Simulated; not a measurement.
Th2+, 88 electrons, occupied as [Xe] 4f14 5d10 5f1 6s1 6p6 6d1 7d1 (not the ground configuration). All-electron calculation, scalar-relativistic Kohn-Sham, exchange-only B88, spin-polarised, spherical densities, point nucleus; open shells are filled with parallel spins first (spin-orbit coupling, left out, can overturn this in heavy ions). Program: a radial shooting solver on a logarithmic mesh with Libxc functionals.

Unscreened Slater integrals over Kohn-Sham orbitals (hartree). They are taken over the spin-up orbitals.

integral,value
"F0(7d,7d)",0.14563
"F2(7d,7d)",0.081237
"F4(7d,7d)",0.056633
"F0(7d,6d)",0.18031
"F2(7d,6d)",0.050877
"F4(7d,6d)",0.024330
"G0(7d,6d)",0.011197
"G2(7d,6d)",0.015388
"G4(7d,6d)",0.013084
"F0(7d,5f)",0.19046
"F2(7d,5f)",0.032072
"F4(7d,5f)",0.014422
"G1(7d,5f)",0.010934
"G3(7d,5f)",0.010063
"G5(7d,5f)",0.0081493
"F0(7d,6p)",0.18780
"F2(7d,6p)",0.038942
"G1(7d,6p)",0.022874
"G3(7d,6p)",0.016051
"F0(6d,6d)",0.34275
"F2(6d,6d)",0.18500
"F4(6d,6d)",0.12488
"F0(6d,5f)",0.40696
"F2(6d,5f)",0.15713
"F4(6d,5f)",0.089872
"G1(6d,5f)",0.10791
"G3(6d,5f)",0.079656
"G5(6d,5f)",0.059774
"F0(6d,6p)",0.39258
"F2(6d,6p)",0.19103
"G1(6d,6p)",0.20661
"G3(6d,6p)",0.13110
"F0(5f,5f)",0.59519
"F2(5f,5f)",0.29424
"F4(5f,5f)",0.19028
"F6(5f,5f)",0.13887
"F0(5f,6p)",0.52476
"F2(5f,6p)",0.25079
"G2(5f,6p)",0.18833
"G4(5f,6p)",0.13624
"F0(6p,6p)",0.48718
"F2(6p,6p)",0.26781

Derived for the open shells (J is the average intra-shell exchange parameter used in DFT+U). 5f: F4/F2 = 0.647, F6/F2 = 0.472, J = (286 F2 + 195 F4 + 250 F6)/6435 = 0.02424 hartree. 6d: Racah B = F2/49 - 5 F4/441 = 0.002360 hartree, C = 35 F4/441 = 0.009911 hartree, C/B = 4.20, F4/F2 = 0.675, J = (F2 + F4)/14 = 0.02213 hartree. 7d: Racah B = F2/49 - 5 F4/441 = 0.001016 hartree, C = 35 F4/441 = 0.004495 hartree, C/B = 4.42, F4/F2 = 0.697, J = (F2 + F4)/14 = 0.009848 hartree.

The run behind this needed 0.4 s (wall time) on one thread (processor not recorded).
